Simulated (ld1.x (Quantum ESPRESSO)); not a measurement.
Results of a calculation; reference values are marked as such.
## Pseudopotentials across the periodic table

Generated with ld1.x 7.5 (TM, RRKJ, ultrasoft, PAW), atompaw 4.2 or ONCVPSP 4.0.1. The cutoff is in Ry: for ld1.x and atompaw files where the sum of valence levels is converged to 10 mRy in a Bessel basis, for ONCV files where the hardest occupied wave has 1 mHa per electron of residual kinetic energy. The error is the largest all-electron minus pseudo excitation energy over each file’s own test configurations (ionisations up to +4, promotions, holes and added fractions of an electron), all of which were solved. The labels leave out finer settings (local radius, basis sizes, second energies), which also bear on the numbers. Spin-polarised tests are not counted. The rows are a selection from randomly drawn settings: files with unsolved tests, undetermined cutoffs or missed reference levels are left out.

A true bound ghost makes a file unfit for plane-wave use even where its test errors are small: the radial tests pick states by their node count and pass the ghost by.

| element | potential | cutoff (Ry) | largest error (meV) | bound ghosts |
| --- | --- | --- | --- | --- |
| Al | TM, Wu–Cohen, scalar-relativistic, rc 1.85/1.80 (sp), local s, core correction yes, reference 3s2 3p0 | 10 | -6.5 | none |
| Ti | RRKJ, PBE, scalar-relativistic, rc 2.40/2.65/2.20/2.80 (spdf), local s, core correction yes, reference 3d2 4s1 4p1 | 35 | -136 | none |
| Cu | ultrasoft, LDA (PZ), scalar-relativistic, rc 2.40/2.64/1.55 (spd), local smoothed, core correction no, reference 3d9 4s2 4p0 | 45 | -1183 | none |
| Cs | TM, LDA (PZ), scalar-relativistic, rc 4.00/4.20/4.20 (spd), local s, core correction yes, reference 5d0 6s1 6p0 | 6 | -4.5 | p |
| Ta | TM, PBE, scalar-relativistic, rc 2.65/3.95/2.50 (spd), local s, core correction yes, reference 5d3.5 6s1.5 6p0 | 25 | -1036 | none |
| Bi | TM, PBE, scalar-relativistic, rc 1.75/2.65 (sp), local s, core correction no, reference 6s2 6p2.5 | 25 | +86 | d |
| Po | TM, PBE, fully relativistic, rc 1.35/2.15 (sp), local smoothed, core correction yes, reference 6s1.5 6p4.5 | 110 | -139 | s, p3/2, p1/2, d |

(1) Fill in the row for Os: TM, PBE, fully relativistic, rc 2.15/1.05/2.00 (spd), local s, core correction yes, reference 5p6 5d6 6s2 6p0.

Answers

(1) cutoff 140 Ry, largest error -1400 meV, bound ghosts: none.

Timing: 8 timed runs behind this took 1.5 to 2.5 s of wall time each (median 1.9 s), on one thread (processor not recorded).
